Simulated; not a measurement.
All-electron atom: Nb2+ in [Kr] 4d3. All-electron calculation, non-relativistic Kohn-Sham, RPBE, spin-polarised, spherical densities, point nucleus; open shells are filled with parallel spins first (spin-orbit coupling, left out, can overturn this in heavy ions); relativity is left out, which matters for an element this heavy. Program: a radial shooting solver on a logarithmic mesh with Libxc functionals.

Radial electron density D(r) = 4 pi r^2 rho(r):

```
   r/bohr * D(r) (the largest magnitude, 62.6, reaches the edge; | marks zero)
 0.001834 | *
 0.002408 |  *
 0.003161 |   *
 0.004148 |     *
 0.005445 |         *
 0.007147 |              *
 0.009382 |                     *
  0.01231 |                            *
  0.01616 |                                    *
  0.02122 |                                          *
  0.02785 |                                            *
  0.03655 |                                         *
  0.04798 |                                     *
  0.06298 |                                      *
  0.08266 |                                              *
   0.1094 |                                                      *
   0.1436 |                                                  *
   0.1884 |                                      *
   0.2473 |                                  *
   0.3246 |                                        *
   0.4261 |                                     *
   0.5593 |                     *
   0.7342 |          *
   0.9637 |        *
    1.265 |       *
     1.66 |    *
    2.179 | *
     2.86 |*
    3.755 *
    4.928 *
    6.469 *
```

D(r) has 4 maxima, at r = 0.0268, 0.116, 0.357, 1.05 bohr, and minima at 0.0528, 0.232, 0.897 bohr, inside which lie 2.05, 11.18, 29.26 electrons.

The calculation behind this took 0.15 s on one thread (processor not recorded).
